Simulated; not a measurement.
Ar3+, configuration [Ne] 3s2 3p3.

Calculated with a radial shooting solver on a logarithmic mesh with Libxc functionals: scalar-relativistic Kohn-Sham, BLYP, spin-unpolarised, spherical densities, point nucleus.

Energy parts (hartree):
| part | energy |
|---|---|
| total | -526.24429 |
| kinetic | 529.10161 |
| electron-nucleus | -1230.34828 |
| Hartree | 204.64126 |
| exchange-correlation | -29.63888 |

Orbitals (lengths in bohr, moments of r in powers of bohr; <r^-3> diverges for s and p1/2; r(90%) holds 90 % of the orbital's charge):
| orbital | occ. | eigenvalue (hartree) | <r^-3> | r(90%) | <1/r> |
|---|---|---|---|---|---|
| 1s | 2 | -116.5631 | - | 0.153 | 17.70 |
| 2s | 2 | -12.67867 | - | 0.646 | 3.557 |
| 2p | 6 | -10.22783 | 127.6 | 0.622 | 3.461 |
| 3s | 2 | -2.40347 | - | 1.92 | 1.080 |
| 3p | 3 | -1.83014 | 14.33 | 2.12 | 0.9739 |
| 3d | 0 | -1.02020 | 0.9574 | 2.72 | 0.7378 |
| 4s | 0 | -0.81238 | - | 4.44 | 0.4362 |

The highest occupied level is 3p at -49.801 eV. For comparison, the ionisation energy in NIST's Atomic Spectra Database is 59.6 eV (semi-empirical). In exact Kohn-Sham theory the highest level is minus the ionisation energy, but local and semilocal functionals leave it too shallow, through self-interaction and a potential that decays too fast; potentials with the right tail come closer. Summed over all electrons, <r^2> = 12.12 bohr^2, which gives a Langevin (diamagnetic) susceptibility term of -9.6 x 10^-6 cm^3/mol.

Beside tabulated values, note that spin-unpolarised runs miss the spin-polarisation part of the exchange energy of open shells.

The calculation behind this took 0.08 s on one thread (processor not recorded).
